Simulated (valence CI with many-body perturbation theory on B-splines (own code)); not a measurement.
# At III: electric-dipole lines

Calculated by valence CI with perturbative core correlation (CI+MBPT): five valence electrons over a frozen Dirac-Fock core [Xe] 4f14 5d10, radial functions for each j: 9 s, 9 p, 8 d, 6 f, 3 g, 1 h, with the one-electron correlation potential Σ1, the two-electron term Σ2, the three-electron term Σ3, Breit, model QED; selected CI, second order for the rest, scaled by the run's own slope (own B-spline code, finite nucleus).

No measured spectrum was set against this ion. As an estimate, levels hold to about 250 cm⁻¹ or 0.2 % of their energy and the worst to 1 %, as in measured heavy ions of charge 2 to 7. Core correlation moves these levels by up to 10000 cm⁻¹, and in measured spectra 5 to 20 % of such shifts remained as error; rates that hang on mixing are uncertain with them. Among the levels kept, up to 1000 cm⁻¹ of a level comes from second order outside the variational space, and about a tenth of that is noise between levels of different J, which matters for small intervals.

Lines 1 to 50 of 250 in falling wavelength, among levels below 19.804 eV, chosen from the strongest by gf and those to the six lowest levels. Wavelengths and rates use the calculated energies, so an error of 200 cm⁻¹ moves a line at 2657 nm by 5.3 % and its rate by three times that or more. Electric multipoles are in the length gauge, E1 and E2 with the static RPA response of the core. Weak lines are less certain than strong ones. Lines between different terms over intervals too small for the method are left out, as are lines whose strength nearly cancels. Where a level lies close to another of its J and parity, the split of strength between their lines is uncertain. The highest levels of a list are the least certain.

Levels are named by their leading jj configuration (3d3/2^4 stands for four electrons in 3d with j = 3/2), which in mixed levels can hold well under half, so a name can repeat and another be missing. Letters in brackets count levels of one name in rising energy.

```tsv
λ vac (nm)	Upper	Lower	A (s⁻¹)	log gf	Branch %
2657	(6s^2 6p1/2^2 8p1/2) J=1/2	(6s^2 6p1/2^2 7d3/2) J=3/2	2.13e+06	-0.35	1.5
1619	(6s^2 6p1/2 6p3/2 7p3/2) J=1/2 [b]	(6s^2 6p1/2^2 7d3/2) J=3/2	3.61e+06	-0.55	1.5
1175	(6s^2 6p1/2^2 8p1/2) J=1/2	(6s^2 6p1/2^2 8s) J=1/2	1.73e+07	-0.15	12.3
1112	(6s^2 6p1/2 6p3/2 7p1/2) J=3/2 [b]	(6s^2 6p1/2 6p3/2 6d3/2) J=3/2 [b]	1.48e+06	-0.96	0.4
1067	(6s^2 6p1/2 6p3/2 7p1/2) J=3/2 [a]	(6s^2 6p1/2 6p3/2 6d3/2) J=5/2 [b]	1.04e+06	-1.15	0.4
1050	(6s^2 6p1/2 6p3/2 7p1/2) J=5/2	(6s^2 6p1/2 6p3/2 6d5/2) J=7/2 [b]	6.75e+05	-1.17	0.3
1016	(6s^2 6p1/2 6p3/2 6d3/2) J=5/2 [b]	(6s^2 6p1/2^2 7p3/2) J=3/2	8.21e+05	-1.12	0.0
915.4	(6s^2 6p1/2 6p3/2 7p3/2) J=1/2 [b]	(6s^2 6p1/2^2 8s) J=1/2	1.40e+07	-0.45	6.0
823.8	(6s^2 6p1/2 6p3/2 7p3/2) J=3/2 [b]	(6s^2 6p1/2 6p3/2 6d3/2) J=1/2 [b]	1.96e+06	-1.10	0.5
776.6	(6s^2 6p1/2 6p3/2 7p3/2) J=1/2 [b]	(6s 6p1/2 6p3/2^3) J=3/2 [a]	5.35e+06	-1.01	2.3
772.7	(6s^2 6p1/2 6p3/2 7p3/2) J=3/2 [a]	(6s^2 6p1/2 6p3/2 6d5/2) J=5/2 [b]	1.14e+07	-0.39	3.3
764.8	(6s^2 6p1/2 6p3/2 7p3/2) J=3/2 [a]	(6s^2 6p1/2 6p3/2 6d5/2) J=3/2 [b]	3.40e+06	-0.92	1.0
755.3	(6s^2 6p1/2 6p3/2 7p1/2) J=5/2	(6s^2 6p1/2 6p3/2 6d3/2) J=5/2 [b]	1.93e+06	-1.00	0.8
750.3	(6s^2 6p1/2^2 7d3/2) J=3/2	(5f5/2 6s^2 6p1/2^2) J=5/2	1.98e+07	-0.18	1.8
731.7	(6s^2 6p1/2^2 7p3/2) J=3/2	(6s 6p1/2^2 6p3/2^2) J=5/2	6.53e+06	-0.68	1.6
726.5	(6s^2 6p1/2 6p3/2 7p3/2) J=3/2 [a]	(6s^2 6p1/2 6p3/2 6d5/2) J=1/2	5.03e+06	-0.80	1.5
715.1	(6s^2 6p1/2^2 7d5/2) J=5/2	(5f7/2 6s^2 6p1/2^2) J=7/2	2.14e+07	-0.01	0.8
662.5	(6s^2 6p1/2 6p3/2 7p1/2) J=3/2 [b]	(6s^2 6p1/2 6p3/2 6d3/2) J=5/2 [b]	8.16e+06	-0.67	2.4
661.0	(6s^2 6p1/2 6p3/2 7p3/2) J=5/2 [a]	(6s^2 6p1/2 6p3/2 6d3/2) J=5/2 [b]	3.94e+06	-0.81	0.9
627.3	(6s^2 6p1/2 6p3/2 7p3/2) J=3/2 [b]	(6s^2 6p1/2 6p3/2 6d5/2) J=5/2 [b]	1.29e+07	-0.52	3.0
621.1	(6s^2 6p1/2 6p3/2 7p3/2) J=7/2	(6s^2 6p1/2 6p3/2 6d5/2) J=7/2 [b]	2.26e+06	-0.98	0.5
578.4	(6s^2 6p1/2 6p3/2 7p3/2) J=5/2 [b]	(6s^2 6p1/2 6p3/2 6d5/2) J=5/2 [b]	2.97e+06	-1.05	0.7
574.0	(6s^2 6p1/2 6p3/2 7p3/2) J=5/2 [b]	(6s^2 6p1/2 6p3/2 6d5/2) J=3/2 [b]	8.55e+06	-0.60	2.1
570.1	(6s^2 6p1/2 6p3/2 7p3/2) J=3/2 [a]	(6s^2 6p1/2 6p3/2 6d3/2) J=5/2 [b]	6.51e+06	-0.90	1.9
550.7	(6s^2 6p1/2 6p3/2 7p1/2) J=1/2	(6s^2 6p1/2 6p3/2 6d3/2) J=1/2 [a]	9.13e+06	-1.08	3.8
550.2	(6s^2 6p1/2 6p3/2 7p3/2) J=5/2 [b]	(6s^2 6p1/2 6p3/2 6d5/2) J=7/2 [b]	4.50e+07	0.09	11.0
547.1	(6s^2 6p1/2^2 8p1/2) J=1/2	(6s^2 6p1/2 6p3/2 6d5/2) J=3/2 [b]	2.57e+07	-0.64	18.4
537.2	(6s^2 6p1/2 6p3/2 7p1/2) J=1/2	(6s^2 6p1/2 6p3/2 7s) J=3/2 [b]	9.64e+06	-1.08	4.0
527.2	(6s^2 6p1/2^2 8p1/2) J=1/2	(6s^2 6p1/2 6p3/2 6d5/2) J=1/2	2.04e+07	-0.77	14.6
524.7	(6s^2 6p1/2 6p3/2 7p3/2) J=1/2 [b]	(6s^2 6p1/2 6p3/2 6d3/2) J=3/2 [b]	1.32e+07	-0.96	5.6
509.3	(6s^2 6p1/2 6p3/2 7p1/2) J=3/2 [a]	(6s^2 6p1/2 6p3/2 6d3/2) J=1/2 [a]	1.03e+07	-0.80	4.4
507.5	(6s^2 6p1/2 6p3/2 7p1/2) J=3/2 [a]	(6s^2 6p1/2 6p3/2 7s) J=5/2	6.52e+06	-1.00	2.8
506.3	(6s^2 6p1/2^2 7p1/2) J=1/2	(6s^2 6p1/2^2 6d3/2) J=3/2	8.46e+07	-0.19	40.1
504.8	(6s^2 6p1/2 6p3/2 7p3/2) J=7/2	(6s^2 6p1/2 6p3/2 6d3/2) J=5/2 [b]	3.86e+06	-0.93	0.9
497.7	(6s^2 6p1/2 6p3/2 7p1/2) J=3/2 [a]	(6s^2 6p1/2 6p3/2 7s) J=3/2 [b]	1.24e+07	-0.74	5.3
483.3	(6s^2 6p1/2 6p3/2 7p3/2) J=1/2 [b]	(6s^2 6p1/2 6p3/2 6d5/2) J=3/2 [b]	2.82e+07	-0.70	12.0
480.7	(6s^2 6p1/2 6p3/2 7p1/2) J=5/2	(6s^2 6p1/2 6p3/2 6d3/2) J=7/2	4.26e+07	-0.05	18.1
473.4	(6s^2 6p1/2 6p3/2 7p1/2) J=3/2 [a]	(6s^2 6p1/2 6p3/2 6d3/2) J=5/2 [a]	5.19e+07	-0.16	22.2
467.7	(6s^2 6p1/2 6p3/2 7p3/2) J=1/2 [b]	(6s^2 6p1/2 6p3/2 6d5/2) J=1/2	2.03e+07	-0.88	8.6
467.3	(6s^2 6p1/2 6p3/2 7p1/2) J=3/2 [b]	(6s^2 6p1/2 6p3/2 6d5/2) J=5/2 [a]	1.88e+07	-0.61	5.6
467.2	(6s^2 6p1/2 6p3/2 7p1/2) J=5/2	(6s^2 6p1/2 6p3/2 7s) J=3/2 [c]	2.62e+07	-0.29	11.1
466.5	(6s^2 6p1/2 6p3/2 7p3/2) J=5/2 [a]	(6s^2 6p1/2 6p3/2 6d5/2) J=5/2 [a]	6.38e+06	-0.90	1.5
457.3	(6s^2 6p1/2 6p3/2 6d5/2) J=3/2 [b]	(6s^2 6p1/2^2 7p1/2) J=1/2	5.66e+06	-1.15	0.1
448.5	(6s^2 6p1/2 6p3/2 7p1/2) J=5/2	(6s^2 6p1/2 6p3/2 6d5/2) J=3/2 [a]	3.66e+06	-1.18	1.6
445.9	(6s^2 6p1/2 6p3/2 7p1/2) J=1/2	(6s^2 6p1/2 6p3/2 7s) J=1/2	5.15e+07	-0.51	21.6
442.4	(6s^2 6p1/2 6p3/2 7p1/2) J=3/2 [a]	(6s 6p1/2^2 6p3/2^2) J=1/2	6.07e+06	-1.15	2.6
440.7	(6s^2 6p1/2 6p3/2 7p3/2) J=5/2 [a]	(6s^2 6p1/2 6p3/2 6d3/2) J=7/2	1.25e+07	-0.66	2.9
440.2	(6s^2 6p1/2^2 7p1/2) J=1/2	(6s^2 6p1/2^2 7s) J=1/2	1.27e+08	-0.13	59.9
432.0	(6s^2 6p1/2 6p3/2 7p1/2) J=1/2	(6s^2 6p1/2 6p3/2 7s) J=3/2 [a]	6.44e+07	-0.44	26.9
430.0	(6s^2 6p1/2 6p3/2 7p1/2) J=3/2 [b]	(6s^2 6p1/2 6p3/2 7s) J=3/2 [c]	1.69e+07	-0.73	5.0
```

Cost: the run behind this took 15 min (wall time) on one thread of Intel Xeon at 2.3 GHz. The host was shared with other jobs, which can slow a run.
